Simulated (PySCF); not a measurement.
Method: PySCF with M06-2X/def2-TZVP // PBE0-D3(BJ)/def2-SVP. All species are isolated molecules in the gas phase. One relaxed conformer stands for a flexible species; it need not be the lowest. Delta-SCF ions had no search for a lower state. Excitations are Tamm–Dancoff values on a coarser integration grid. The basis has no diffuse functions, so Rydberg states are missing or too high.

Reference species (SMILES): `c1cc2sc([SiH3])c(OC)c2s1` (C–O–C–C torsion 177°) (neutral, multiplicity 1).

```yaml
S1–T1 gap (TDA): 1.46 eV
S1 excitation (TDA): 4.70 eV
vertical ionisation energy (Delta-SCF): 7.72 eV
LUMO: -0.33 eV
```

Changed species: `COc1c2sc([SiH3])cc2sc1` (C–O–C–C torsion 0°).

Problem. What does the change do to the S1–T1 gap (TDA), S1 excitation (TDA), vertical ionisation energy (Delta-SCF) and LUMO?

Solution. the S1–T1 gap (TDA) falls by 0.08 eV, to 1.38 eV; the S1 excitation (TDA) goes up by 0.12 eV, to 4.82 eV; the vertical ionisation energy (Delta-SCF) increases by 0.18 eV, to 7.90 eV; the LUMO stays essentially unchanged.
